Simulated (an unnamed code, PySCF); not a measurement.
Reaction R1 → P1, each structure at its B3LYP-D3(BJ)/def2-TZVP stationary point, reached from a drawn start; harmonic modes at that level show minima.
R1, AlBClH5O (SMILES B[O][AlH2-][ClH+]) (charge 0, multiplicity 1):
```xyz
9

Al     0.96102     0.55007    -1.01437
O     -0.71077     0.28213    -0.60027
B     -1.54629    -0.20240     0.29374
H      1.47930     2.01488    -0.78225
H      1.56357    -0.46783    -2.04829
H     -1.11071    -0.71564     1.32874
H     -2.73488    -0.17769     0.16607
Cl     1.69657    -0.56118     1.21362
H      0.40209    -0.72235     1.44302
```
P1, AlBClH5O (SMILES BO.[AlH2][Cl]) (charge 0, multiplicity 1):
```xyz
9

Al    -1.459     0.261    -0.093
Cl    -1.458    -0.633    -2.015
H     -0.694     1.651    -0.004
H     -2.499    -0.216     0.979
O      1.760     0.558    -0.084
B      1.256    -0.606     0.309
H      1.102     1.276    -0.131
H      0.075    -0.705     0.640
H      1.917    -1.585     0.398
```

P less R. No zero-point or thermal terms. One arrangement of each flexible species, with no search for the lowest. No counterpoise correction.

Frozen-core correlation throughout. CBS: X⁻³ extrapolation of the correlation energy, Hartree–Fock from the larger set.

Codes used: unnamed code; PySCF for the D3/D4 terms. All values are computed, each at the level named.

PBE/def2-TZVPPD gives -27.3 kJ/mol for the reaction energy.

Q: Predict the shift from PBE, with its sign, for: PBE-D3(BJ)/def2-TZVPPD, r2SCAN/def2-TZVPPD, B3LYP/def2-TZVPPD, wB97M-V/def2-TZVPPD, B2PLYP/def2-TZVPPD, MP2/CBS(aug-cc-pV(T+d)Z, aug-cc-pV(Q+d)Z), MP2/CBS(aug-cc-pV(T+d)Z, aug-cc-pV(Q+d)Z) + ΔCCSD(T)/aug-cc-pV(T+d)Z.

A: PBE-D3(BJ)/def2-TZVPPD 0.4; r2SCAN/def2-TZVPPD 1.9; B3LYP/def2-TZVPPD 3.2; wB97M-V/def2-TZVPPD -0.1; B2PLYP/def2-TZVPPD 3.3; MP2/CBS(aug-cc-pV(T+d)Z, aug-cc-pV(Q+d)Z) 2.5; MP2/CBS(aug-cc-pV(T+d)Z, aug-cc-pV(Q+d)Z) + ΔCCSD(T)/aug-cc-pV(T+d)Z 1.8 kJ/mol. 6 of 7 lie above PBE; the widest gap is to B2PLYP/def2-TZVPPD.
